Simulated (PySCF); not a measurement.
**A parent and its derivatives**

Theory: TDDFT CAM-B3LYP/def2-SVPD, vertical, gas phase, core orbitals frozen in the response in PySCF. Geometries: PBE0-D3(BJ)/def2-SVP; one conformer of each isolated species. Triplets are in the Tamm–Dancoff approximation. Relativistic effects are left out although some hold elements past zinc.

Parent: Cu(THT)Cl, `[Cl][Cu]<-[S]1CCCC1`, with lowest singlet excitation energy 5.18 eV, lowest triplet energy 4.81 eV, LUMO energy 0.15 eV, HOMO–LUMO gap 8.30 eV, mean static polarisability 99.8 au. Its spectrum: 240 nm (f 0.003); 236 nm (f 0.010); 233 nm (f 0.010); 228 nm (f 0.029); 226 nm (f 0.029).

Shifts from the parent:

| change | SMILES | Δ S1 (eV) | Δ T1 (eV) | Δ LUMO (eV) | Δ gap (eV) | Δ α (au) |
| --- | --- | --- | --- | --- | --- | --- |
| anion: Cl to Br | [Br][Cu]<-[S]1CCCC1 | -0.09 | -0.04 | +0.01 | -0.31 | +9.3 |
| anion: Cl to F | [F][Cu]<-[S]1CCCC1 | -0.24 | -0.44 | +0.08 | +0.04 | -15.9 |
| anion: Cl to H | [H][Cu]<-[S]1CCCC1 | -0.58 | -0.69 | +0.24 | -0.75 | -5.7 |

(1) Predict the same shifts for this change: anion: Cl to NH2 (`[NH2][Cu]<-[S]1CCCC1`).

Answers

(1) Δ lowest singlet excitation energy -0.98 eV, Δ lowest triplet energy -0.97 eV, Δ LUMO energy +0.28 eV, Δ HOMO–LUMO gap -1.35 eV, Δ mean static polarisability -1.4 au. Spectrum: 296 nm (f 0.010); 289 nm (f 0.036); 253 nm (f 0.023); 246 nm (f 0.041); 238 nm (f 0.016). S1 falls most with anion: Cl to NH2 (-0.98 eV); all changes lower it. S1 is simply the lowest singlet of each species and needn't be the same kind of state throughout. Over these 4 changes the shifts of S1 and of the HOMO–LUMO gap correlate with r = 0.92.

Lowest levels of each derivative:
- `[Br][Cu]<-[S]1CCCC1`: 5.08 eV (f 0.022); 5.11 eV (f 0.011); 5.18 eV (f 0.010)
- `[F][Cu]<-[S]1CCCC1`: 4.93 eV (f 0.013); 5.12 eV (f 0.005); 5.21 eV (f 0.015)
- `[H][Cu]<-[S]1CCCC1`: 4.59 eV (f 0.061); 5.04 eV (f 0.092); 5.24 eV (f 0.006)
- `[NH2][Cu]<-[S]1CCCC1`: 4.19 eV (f 0.010); 4.29 eV (f 0.036); 4.91 eV (f 0.023)

Time and hardware: 5 timed runs behind this (TDDFT CAM-B3LYP/def2-SVPD; inputs of 15 to 17 atoms) took 90 s to 7.7 min of wall time each (median 2.1 min), on one thread of various Arm Neoverse and Intel Xeon processors. The hosts were shared, so the times are rough.
